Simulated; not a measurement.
**Ligand exchange: NaCl + C4H9I → NaI + C4H9Cl**

Species: NaCl, singlet; C4H9I (tert-butyl iodide) `CC(C)(C)I`, singlet; NaI (Sodium Iodide), singlet; C4H9Cl (2-chloro-2-methylpropane) `CC(C)(C)Cl`, singlet. The partners trade Cl for I: Na–Cl and C–I bonds give way to Na–I and C–Cl.

Shapes, held fixed at every level: PBE0-D4/def2-TZVP. Programs: an electronic-structure code. The zero-point and thermal change to 298 K, harmonic and unscaled (PBE0-D4/def2-TZVP), is +1.4 kJ/mol.

| level | kind | ΔH(298 K) (kJ/mol) | less CCSD(T)/def2-TZVPP |
| --- | --- | --- | --- |
| HF/def2-SVP | Hartree–Fock | -47.5 | -28.8 |
| HF/def2-TZVPP | Hartree–Fock | -45.3 | -26.6 |
| PBE-D4/def2-TZVPP | GGA | -20.0 | -1.3 |
| B3LYP-D4/def2-TZVPP | global hybrid | -20.0 | -1.3 |
| PBE0-D4/def2-TZVPP | global hybrid | -26.5 | -7.8 |
| B2PLYP/def2-TZVPP | double hybrid | -23.0 | -4.3 |
| CCSD/def2-SVP | coupled cluster or CI | -41.8 | -23.1 |
| CCSD(T)/def2-TZVPP | coupled cluster or CI | -18.7 | 0.0 |

The highest level, CCSD(T)/def2-TZVPP, gives ΔH(298 K) = -18.7 kJ/mol; the levels span -47.5 to -18.7. The column of differences is taken from that level and isn't an error. No measured value is set beside it here. For atoms past krypton def2 sets carry core potentials with scalar relativity. Outer-core shells of I, Na are correlated in most correlated rows, in sets that cover them unevenly.

Cost: 28 timed runs behind this (inputs of 2 to 14 atoms) took 0.15 s to 2.6 min of wall time each (median 3 s), on 2 to 4 threads of AMD EPYC 7R13 or Intel Xeon 6975P-C (where recorded), plus one NVIDIA H100 GPU for 7 of the runs. Some hosts and some GPUs were shared, so the times are rough. The program was a development build.
